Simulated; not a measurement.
Starting geometry of a relaxation: LaH3, start shape: trigonal planar.

```xyz
4

La     0.0000     0.0000     0.0000
H      2.3097     0.0000     0.0000
H     -1.1548     2.0002     0.0000
H     -1.1548    -2.0002     0.0000
```
Charge 0, spin multiplicity 1.

### Question
Does this structure survive relaxation with CCSD(T)/def2-TZVP with def2 ECPs, restricted, no frozen orbitals, and what comes out?

### Answer
After 4 energy evaluations the energy has fallen by 6.15 kcal/mol and the intended bonds are there, in a shape that is trigonal planar. The end point (D3h): first-order saddle, 266i cm⁻¹. The lowest imaginary mode moves mainly H2, H3, H4. The symmetry of the start probably held the run here.
Displaced along the imaginary mode, the structure relaxes by a further 1.82 kcal/mol and now the bonds are those of the previous point, in a shape that is pyramidal, angles summing to 332° (now against before: sorted bond angles differing by up to 9°). The end point (C3v): minimum.

Final distances La1–H2 2.126 Å, La1–H3 2.126 Å, La1–H4 2.126 Å; angles at La1 111, 111, 111°.

Frozen orbitals beyond the core potentials: 0. Spin–orbit coupling is left out, which matters for heavy atoms. Bonds are judged by distance (1.2 times the sum of covalent radii, 1.32 for bridging hydrogen, 1.5 where pieces are held stiffly; atoms across a flat four-ring of two O, N, S or halogen bridges, and doubly bridged s-block atoms, are not joined).
